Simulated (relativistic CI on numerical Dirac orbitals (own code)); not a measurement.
Ac LXXVI: q coefficients and field-shift factors

Method of calculation: Dirac-Coulomb-Breit CI, separate exchange-only KLI orbitals for each configuration, derivatives by finite differences, unscaled Slater integrals, QED left out (own radial code, finite nucleus).

Configuration list (outside the closed core [Ne]): 3s²3p², 3s²3p3d, 3s3p³, 3s²3d², 3p⁴, 3s3p²3d, 3p²3d², 3s3p3d². Levels of other configurations are missing.

With x = (α/α₀)² − 1 an excitation energy changes as ω = ω₀ + qx; K = 2q/ω₀ is the relative enhancement. Terms are leading LS components, so labels can repeat. The field-shift factor is F = δν/δ⟨r²⟩ for the transition from the lowest level.

Lowest level 3s²3p² ³P0.

| Level | ω₀ (cm⁻¹) | q (cm⁻¹) | F (GHz/fm²) |
| --- | --- | --- | --- |
| 3s²3p² ³P1 | 7015325 | 9.717e+06 | -3670 |
| 3s²3p² ¹D2 | 7107043 | 9.706e+06 | -3690 |
| 3s3p³ ³P°2 | 8956608 | 1.041e+07 | -34500 |
| 3s3p³ ³D°1 | 9203099 | 1.027e+07 | -26300 |
| 3s²3p3d ³F°2 | 9283942 | 9.872e+06 | -4040 |
| 3s²3p3d ³D°1 | 9809822 | 1.014e+07 | -12700 |
| 3s²3p3d ³P°2 | 11025531 | 1.151e+07 | -3890 |
| 3s²3p3d ³F°3 | 11046885 | 1.152e+07 | -3480 |
| 3s3p²3d ³D1 | 11262458 | 1.06e+07 | -35200 |
| 3s3p²3d ³D2 | 11341970 | 1.062e+07 | -35300 |
| 3s3p²3d ³D3 | 12959616 | 1.223e+07 | -35200 |
| 3s3p²3d ³D2 | 13107254 | 1.227e+07 | -35300 |
| 3s²3p² ³P2 | 14203055 | 1.946e+07 | -7680 |
| 3s²3p² ¹S0 | 14411672 | 1.948e+07 | -7680 |
| 3s3p³ ³D°2 | 15856156 | 2.008e+07 | -37400 |
| 3s3p³ ³D°3 | 16066072 | 2.01e+07 | -37400 |
| 3s3p³ ³P°0 | 16154588 | 2.002e+07 | -32800 |
| 3s3p³ ¹D°2 | 16301854 | 1.993e+07 | -26300 |
| 3s3p³ ³P°1 | 16330263 | 2.001e+07 | -30400 |
| 3s3p³ ³P°1 | 16466333 | 2.015e+07 | -38500 |
| 3s²3p3d ³F°3 | 16705459 | 1.967e+07 | -8460 |
| 3s²3p3d ³P°0 | 16800778 | 1.98e+07 | -13500 |
| 3s²3p3d ³P°1 | 16801155 | 1.985e+07 | -16300 |

At this charge energies of transitions that change n are usually good to better than 1 %, and those within a shell (Δn = 0) to a few per cent.

Task: Which transition from the lowest level has the largest |K|?

Result: 3s²3p² ³P1 at 7015325 cm⁻¹, K = 2.77.
